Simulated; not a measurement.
Reactions of `BC[SiH2]N=C=C`.

Computed with an electronic-structure code on PBE0-D4/def2-TZVP structures; ΔE is electronic, products minus reactants. CCSD(T)/CBS adds triple-zeta CCSD(T) − MP2 to the extrapolated MP2 energy (def2 sets, frozen cores). This one scheme is used for every species, atoms too. DFT in def2-TZVPP. B3LYP here is the variant with VWN-RPA as its local correlation; programs differ in this. No spin–orbit coupling; open shells (•) take unrestricted orbitals. Spin–orbit coupling would lower the free atoms: a little for B, C, Si. One conformer a species, not always the lowest.

```
                                           reaction  PBE0-D4 (kcal/mol)  HF/CBS(def2) (kcal/mol)  ωB97X-V (kcal/mol)  B3LYP-D4 (kcal/mol)
               `BC[SiH2]N=C=C` → `BC1=NC([SiH3])C1`                34.2                     40.9                32.9                 39.2
               `BC[SiH2]N=C=C` → `BC(=C)N1C[SiH2]1`                28.8                     38.2                30.2                 32.3
               `BC[SiH2]N=C=C` → `C/N=C\B1C[SiH2]1`                34.6                     52.8                38.6                 41.4
      `BC[SiH2]N=C=C` → B• + 3 C• + 8 H• + N• + Si•              1303.2                    961.3              1299.3               1303.0
    `BC[SiH2]N=C=C` + `BO` → `BC[SiH2]BO` + `C=C=N`                18.4                     28.6                20.9                 22.1
               `BC[SiH2]N=C=C` → `BC1(C)[SiH2]C1=N`                27.1                     50.3                31.8                 34.9
      `BC[SiH2]N=C=C` + H₂S → `BC[SiH2]S` + `C=C=N`                 0.6                      4.9                 1.9                  2.8
     `BC[SiH2]N=C=C` + HCl → `BC[SiH2]Cl` + `C=C=N`                -8.0                     -7.4                -8.0                 -6.8
               `BC[SiH2]N=C=C` → `BC(C)([SiH3])C#N`                 5.8                      5.1                 2.7                  7.1
`BC[SiH2]N=C=C` + `BCBO` → `BC[SiH2]BO` + `BCN=C=C`                39.4                     46.6                40.8                 41.4
```

(1) Give the CCSD(T)/CBS values in the same order. (Estimate.)

Largest T1 diagnostic: 0.015, for `C=C=N`.

## Answers

(1) The program gave: 33.8, 29.7, 37.6, 1289.3, 21.3, 30.3, 1.9, -7.5, 1.0, 42.0 kcal/mol.

Wall times of runs on species here (2 to 14 atoms): PBE0-D4/def2-TZVPP single point (15 runs), 0.2 to 4.8 s each; B3LYP-D4/def2-TZVPP single point (15 runs), 0.25 to 8.5 s each; wB97X-V/def2-TZVPP single point (15 runs), 0.45 to 13 s each; PBE0-D4/def2-TZVP relaxation (15 runs), 0.6 s to 2.3 min each; PBE0-D4/def2-TZVP vibrational analysis (9 runs), 1.5 s to 6.5 min each; CCSD(T)/def2-TZVPP single point (15 runs), 0.25 s to 21 min each. They ran on 2 to 4 threads of various Arm Neoverse and Intel Xeon processors (where recorded). Some hosts were shared with other jobs. The program was a development build.
